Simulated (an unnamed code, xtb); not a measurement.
## C2H9B3: 10 structures ranked

10 gas-phase structures of C2H9B3, found in a search over its isomers (lower ones may exist). Each was relaxed with GFN2-xTB; where two conformers were screened, the lower at r2SCAN-D4/def2-SVP is listed:

A. `BCB(B)C`, a singlet
B. a singlet given by its coordinates
C. `BC(B)(B)C`, a singlet
D. `BCBBC`, a singlet
E. `BBCBC`, a singlet
F. a singlet given by its coordinates
G. `BC(B)BC`, a singlet
H. `BCC(B)B`, a singlet
I. `BCBCB`, a singlet
J. `BB[C@H](B)C`, a singlet

B (Å):

```yaml
atoms:
  - { symbol: C, position_ang: [-0.3909, -0.4260, -1.4785] }
  - { symbol: C, position_ang: [-0.1868, -0.0219, 0.0429] }
  - { symbol: B, position_ang: [-1.3259, -1.2346, -0.4013] }
  - { symbol: B, position_ang: [-1.1240, 0.8353, 0.8940] }
  - { symbol: B, position_ang: [0.4625, 1.0299, -1.0344] }
  - { symbol: H, position_ang: [-0.9926, -2.3071, -0.0540] }
  - { symbol: H, position_ang: [-2.4743, -0.9925, -0.4125] }
  - { symbol: H, position_ang: [0.3527, -1.0571, -1.9408] }
  - { symbol: H, position_ang: [-1.0819, 0.0674, -2.1435] }
  - { symbol: H, position_ang: [0.6256, -0.5748, 0.4980] }
  - { symbol: H, position_ang: [-0.8824, 0.9273, 2.0363] }
  - { symbol: H, position_ang: [-2.0219, 1.4257, 0.4385] }
  - { symbol: H, position_ang: [-0.0867, 2.0269, -1.3176] }
  - { symbol: H, position_ang: [1.6341, 0.9968, -1.1198] }
```

Close contacts (Å): C1–C2 1.59, C1–B3 1.64, C1–B5 1.75, C2–B3 1.72, C2–B4 1.53, C2–B5 1.64, C1–H8 1.08, C1–H9 1.08, C2–H10 1.08, B3–H6 1.18, B3–H7 1.17, B4–H11 1.17, B4–H12 1.17, B5–H13 1.17, B5–H14 1.18.

F (Å):

```xyz
14

C     1.3463   -0.9056    2.4382
C     2.2997   -0.2357    1.3978
B     1.8728   -2.1880    3.1319
B     0.5903    0.0495    3.3970
B     0.5039   -1.2342    1.1294
H     1.1860   -2.7695    3.8782
H     2.9561   -2.5868    2.9268
H    -0.1822   -0.3846    4.1605
H     0.7834    1.2055    3.3772
H     0.6743   -2.2460    0.5649
H    -0.3300   -0.4939    0.7715
H     1.9179   -0.3338    0.3637
H     2.3897    0.8296    1.5891
H     3.2757   -0.7120    1.4084
```

Close contacts (Å): C1–C2 1.56, C1–B3 1.55, C1–B4 1.55, C1–B5 1.59, C2–B5 2.07, C2–H12 1.11, C2–H13 1.09, C2–H14 1.09, B3–H6 1.17, B3–H7 1.17, B4–H8 1.17, B4–H9 1.17, B5–H10 1.17, B5–H11 1.17.

Problem. Make a reasoned guess at their ranking by r2SCAN-D4/def2-SVP single-point energy.

Solution. Calculated order at r2SCAN-D4/def2-SVP: G (0.0), I (31.6), E (50.4), B (55.3), D (58.9), A (60.8), C (62.7), F (94.1), H (116.9), J (118.2) kJ/mol. Less than 1 kcal/mol parts B and D; D and A; A and C; H and J, so the order within those pairs means little.

Energies above the lowest of each column, in kJ/mol; the last columns are at BLYP-D3(BJ)/def2-SVP geometries and were run for some of them only (a dash: not run or not comparable):

```
structure  GFN2-xTB  HF/STO-3G  r2SCAN-D4/def2-SVP  BLYP-D3(BJ)/def2-SVP  CCSD(T)/def2-SVP + ΔMP2/def2-TZVPP
        G       0.0        0.0                 0.0                   0.0                                 0.0
        I      14.9       16.1                31.6                  30.7                                33.7
        E      57.3       41.1                50.4                  51.1                                   –
        B      16.7      194.9                55.3                     –                                   –
        D      61.2       46.3                58.9                     –                                   –
        A      61.5       48.4                60.8                     –                                   –
        C       1.2       59.5                62.7                     –                                   –
        F      34.4      113.0                94.1                     –                                   –
        H      33.5       90.5               116.9                     –                                   –
        J      59.5       96.7               118.2                     –                                   –
```

Every level run on G puts it lowest or level with the lowest. Flexible structures stand in one conformer each, not always the lowest. Frequencies (BLYP-D3(BJ)/def2-SVP) were run for G, I alone. ΔMP2 is the change of the MP2 energy from the smaller to the larger basis.

Over these structures GFN2-xTB departs from r2SCAN-D4/def2-SVP by 29.5 kJ/mol on average once a common shift is removed. The r2SCAN-D4/def2-SVP energy: about 2.4 s on a shared host (unnamed code).

Hardware used for the timed runs behind this: 2 threads of Arm Neoverse V1. The machines were shared with other jobs. The unnamed code was a development build.
